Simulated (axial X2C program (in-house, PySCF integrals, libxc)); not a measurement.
# Levels of McO by electron attachment to McO⁺ (EOM-EA-CCSD)

Computed with an axial X2C code built on PySCF integrals: two-component X2C with atomic mean-field Coulomb and Gaunt terms, Gaussian nuclei, basis Mc dyall-acv3z, O dyall-av3z with contracted cores.

R = 2.287 Å (near the PBE0 minimum at charge 0 of the determinant lowest at the starting distance; the state shown can have its own minimum elsewhere).

Hartree–Fock spinors of McO⁺ (one of each Kramers pair; a window near the gap, which can cut inner shells):

```json
{"ω": "3/2", "occupied": "yes", "ε (eV)": "-31.77", "character": "99% Mc d"}
{"ω": "5/2", "occupied": "yes", "ε (eV)": "-31.72", "character": "100% Mc d"}
{"ω": "1/2", "occupied": "yes", "ε (eV)": "-29.27", "character": "80% Mc s, 13% O p, 3% O s"}
{"ω": "1/2", "occupied": "yes", "ε (eV)": "-22.22", "character": "85% O p, 6% Mc p, 4% Mc s"}
{"ω": "3/2", "occupied": "yes", "ε (eV)": "-22.15", "character": "96% O p"}
{"ω": "1/2", "occupied": "yes", "ε (eV)": "-18.08", "character": "84% Mc p, 12% O p, 2% O d"}
{"ω": "1/2", "occupied": "no", "ε (eV)": "-5.34", "character": "66% O p, 23% Mc p, 5% Mc d"}
{"ω": "3/2", "occupied": "no", "ε (eV)": "-4.55", "character": "89% Mc p, 7% O p"}
{"ω": "1/2", "occupied": "no", "ε (eV)": "-3.54", "character": "67% Mc p, 16% O p, 7% Mc s"}
{"ω": "1/2", "occupied": "no", "ε (eV)": "-2.82", "character": "84% Mc s, 5% O s, 5% Mc p"}
{"ω": "1/2", "occupied": "no", "ε (eV)": "-2.06", "character": "92% Mc p, 5% O p, 2% Mc d"}
{"ω": "3/2", "occupied": "no", "ε (eV)": "-1.64", "character": "98% Mc p"}
```

Levels of McO obtained by attaching an electron to McO⁺:

```
  Ω  binding energy (eV)  above lowest (cm⁻¹)                attached spinor  one-particle weight
1/2                7.830                    0  48% O pπ, 33% O pσ, 10% Mc pπ                 0.87
3/2                5.213                21106             90% Mc pπ, 7% O pπ                 0.96
1/2                4.285                28587           56% Mc pσ, 21% Mc pπ                 0.88
1/2                3.049                38557                      86% Mc sσ                 0.97
```

This point took 25 s on 1 thread of Intel(R) Xeon(R) Processor @ 2.30GHz (shared host).

Reference electrons by ω block (each with its −ω partner): 1/2: 33, 3/2: 18, 5/2: 8, 7/2: 2. 10 electrons of McO⁺ correlated (inner shells frozen), 92 natural virtual spinors (a truncated set); levels can be off by some tenths of an eV. Roots sought by Ω: (1/2: 5, 3/2: 4, 5/2: 2, 7/2: 1); rows need 60 % one-particle weight and stop where some Ω has no more roots. Missing are any skipped roots, higher Ω and states of a further excitation; these come out far too high here and may in truth be low or lowest. T1 of the reference 0.032 (Lee–Taylor). The reference was not checked to be the lowest state of its species. Number of frozen shells: Mc 6 s, 5 p, 4 d, 2 f; O 1 s. Large amplitudes in the reference (orbital relaxation or multireference character) lower the reliability.
